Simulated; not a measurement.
A set of 12 reactions (group exchange), with CCSD(T)/CBS values in kJ/mol:

```tsv
reaction	ΔE
`BC(C)[SeH]` + `OC(F)F` → `BC(F)F` + `CC(O)[SeH]`	92.0
`C[SiH2]C(F)S` + `C1O[SiH2][SiH2]1` → `C[SiH]1CO[SiH2]1` + `FC([SiH3])S`	3.2
`CSC#C[SeH]` + `C=CCl` → `C=C(Cl)[SeH]` + `C#CSC`	10.2
`[SiH3][CH2][SbH2]` + `[SiH3]B[SiH3]` → `[SiH3]B([SiH3])[SiH3]` + `[CH3][SbH2]`	5.6
`CBBO` + `[CH3][AlH2]` → `OB[CH2][AlH2]` + `BC`	-59.0
`OC[SiH2]O[SiH3]` + `OCO[SiH2]O` → `O[SiH2][SiH2]O[SiH3]` + `OCOCO`	161.9
`C=NB(F)[SiH3]` + `CC1CC1` → `C=NB(C)[SiH3]` + `FC1CC1`	155.6
`NC(N)S` + `BN` → `NBC(N)S` + NH₃	-45.1
`F[SiH2][N]([SiH3])[GaH2]` + `[CH3][AlH][Cl]` → `[CH3][Al]([Cl])[GaH2]` + `F[SiH2]N[SiH3]`	41.9
`FC[SiH]1CC1` + `NCSP` → `P[SiH]1CC1` + `NCSCF`	9.9
`C[Te][AlH][SiH3]` + `OBO` → `C[Te]B(O)O` + `[AlH2][SiH3]`	96.7
`N[SiH2]S[SiH2]F` + `CF` → `FC[SiH2]F` + `N[SiH2]S`	97.7
```

Computed with an electronic-structure code on PBE0-D4/def2-TZVP structures; ΔE is electronic, products minus reactants. CCSD(T)/CBS is the MP2 limit (def2-TZVPP, def2-QZVPP) plus CCSD(T) − MP2 in def2-TZVPP, frozen cores. This one scheme is used for every species. DFT in def2-TZVPP. B3LYP here is the variant with VWN-RPA as its local correlation; programs differ in this. Elements past krypton have def2 core potentials. For Ga, Sb, Se, Te outer-core shells are correlated without core-valence functions, which leaves a few kJ/mol of doubt a bond. Scalar relativity is left out up to krypton. Each species was taken in one conformer, which may not be the lowest.

Q: Give the mean, mean absolute and largest difference (level minus CCSD(T)/CBS, kJ/mol) for: PBE-D4, r2SCAN-D4, PBE0-D4, B3LYP-D4, ωB97X-V, B2PLYP, PBE, r2SCAN, PBE0, HF/def2-TZVPP, HF/def2-QZVPP, MP2/def2-QZVPP, SCS-MP2/def2-QZVPP, HF/CBS(def2). (An estimate is asked.)

A: The calculation gave: 
```csv
level,mean,mean absolute,largest
PBE-D4,-5.0,8.3,-28.3
r2SCAN-D4,-1.3,4.6,-11.2
PBE0-D4,-2.8,6.5,-19.3
B3LYP-D4,-1.2,4.4,-8.1
ωB97X-V,-1.4,3.9,-8.0
B2PLYP,0.3,2.5,8.6
PBE,-5.5,9.8,-28.9
r2SCAN,-1.4,4.7,-10.9
PBE0,-3.3,7.4,-19.7
HF/def2-TZVPP,3.2,6.1,12.8
HF/def2-QZVPP,3.3,6.2,12.5
MP2/def2-QZVPP,3.3,4.8,11.3
SCS-MP2/def2-QZVPP,2.7,3.7,9.4
HF/CBS(def2),3.3,6.2,12.5
```

The largest T1 diagnostic in the set is 0.015, for `C=NB(C)[SiH3]` (customary mark 0.02).

CCSD(T)/CBS is a level of theory with its own doubt, and the functionals carry their triple-zeta basis error, so these figures describe this set and don't rank the functionals.

Wall-clock times of runs on species here (4 to 13 atoms): PBE-D4/def2-TZVPP single point (48 runs), 0.55 to 9.6 s each on 2 to 4 threads, plus one NVIDIA H100 GPU for one of the runs; r2SCAN-D4/def2-TZVPP single point (48 runs), 0.9 to 13 s each on 2 to 4 threads, plus one NVIDIA H100 GPU for one of the runs; MP2/def2-QZVPP single point (38 runs), 7.5 to 45 s each on 2 to 4 threads, plus one NVIDIA H100 GPU for one of the runs; PBE0-D4/def2-TZVP vibrational analysis (34 runs), 7.5 s to 4 min each on 2 to 4 threads, plus one NVIDIA H100 GPU for 2 of the runs. They ran on various AMD EPYC, Arm Neoverse and Intel Xeon processors (where recorded). Some hosts and some GPUs were shared with other jobs. The program was a development build.
